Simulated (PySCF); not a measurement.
# Dipole moment and polarisability of `CC#C[Si@@H]1C[Si@@H](F)C1=O`

Compound: C₅H₇FOSi₂.
Structure used (GFN2-xTB), in Å, numbered top down from 1:
```
atom  x, y, z in Å
C1    -3.7617    0.2926   -0.1053
C2    -2.3804   -0.0734    0.1002
C3    -1.2267   -0.3769    0.2818
Si4    0.5396   -0.8399    0.4898
C5     1.7083    0.6436    0.8817
Si6    2.8700    0.3940   -0.6102
F7     4.1840   -0.4117   -0.1108
C8     1.5486   -0.9200   -1.2004
O9     1.3661   -1.5026   -2.2377
H10   -3.8216    1.2994   -0.5182
H11   -4.3009    0.2645    0.8414
H12   -4.2295   -0.4037   -0.8008
H13    0.6885   -2.0142    1.3490
H14    2.2077    0.5868    1.8461
H15    1.1886    1.5993    0.8704
H16    3.4118    1.4710   -1.4122
```

Level: CAM-B3LYP/def2-SVPD (PySCF), static field, nuclei fixed, core orbitals frozen in the response. The polarisability tensor in these axes (au):

```
x   151.32   3.79  -6.59
y     3.79  91.98   1.79
z    -6.59   1.79  96.57
```

Problem. Give the principal values, the mean and the anisotropy Δα = √{½[(α1 − α2)² + (α2 − α3)² + (α1 − α3)²]}.

Solution. Principal values 90.78, 96.77 and 152.31 au; mean 113.29 au = 16.79 Å³ = 18.68 × 10⁻⁴⁰ C²·m²/J; Δα = 58.77 au (52 % of the mean).

Problem. What is the dipole moment, and where does it point?

Solution. (-2.91, 2.58, 1.72) D, 4.25 D in size, pointing from the negative to the positive side. Measured along this direction, the outermost atoms are F7 at the negative end and H11 at the positive end.

Problem. Sum over states: ᾱ = Σ f/ω², ω in Eh. What share falls to these 8 lowest TDDFT singlets (eV, f)? 2.01, 0.0010; 5.01, 0.1328; 5.22, 0.0008; 5.66, 0.0191; 5.80, 0.0066; 5.88, 0.0080; 6.10, 0.0118; 6.14, 0.0037.

Solution. They add up to 5.19 au, 4.6 % of the 113.29 au; the largest single term is 3.92 au, from the state at 5.01 eV. Terms in order: 0.18, 3.92, 0.02, 0.44, 0.15, 0.17, 0.23, 0.07 au. Higher excitations give the rest. The strengths listed sum to 0.184.

Problem. Find the Langevin capture rate constant for NH4+ (18.034 u) meeting this molecule (158.002 u), k = 2.342 × 10⁻⁹ cm³/s × √(α in Å³ / reduced mass in u).

Solution. The reduced mass is 16.19 u, so k = 2.39 × 10⁻⁹ cm³/s. The formula leaves out the permanent dipole, which adds to the capture rate.

Problem. Orientational against electronic polarisability at 298 K (dilute gas, rigid molecules)?

Solution. In Gaussian units μ²/3kT = 146.50 Å³ against 16.79 Å³, a ratio of 8.73; the Debye molar polarisation (4π/3)N_A(α + μ²/3kT) is 411.9 cm³/mol, leaving out the vibrational part.

Problem. Estimate the molar refractivity from the static electronic polarisability.

Solution. Lorentz–Lorenz: R = (4π/3)N_A α = 2.5225 cm³/(mol·Å³) × 16.79 Å³ = 42.3 cm³/mol, in the limit of long wavelengths.

Problem. What depolarisation ratio follows for Rayleigh scattering of linearly polarised light, taking the static tensor?

Solution. ρ = 3Δα²/(45ᾱ² + 4Δα²) = 10360.5/(577562 + 13814.0) = 0.0175.

The structure is a single GFN2-xTB conformer in the gas phase; no vibrational or solvent corrections.

Run time: the TDDFT CAM-B3LYP/def2-SVPD run behind this (16 atoms in its input) needed 98 s of wall time on one thread of Arm Neoverse V2, with a peak memory of 1.2 GiB. The host was shared, so the time is rough.
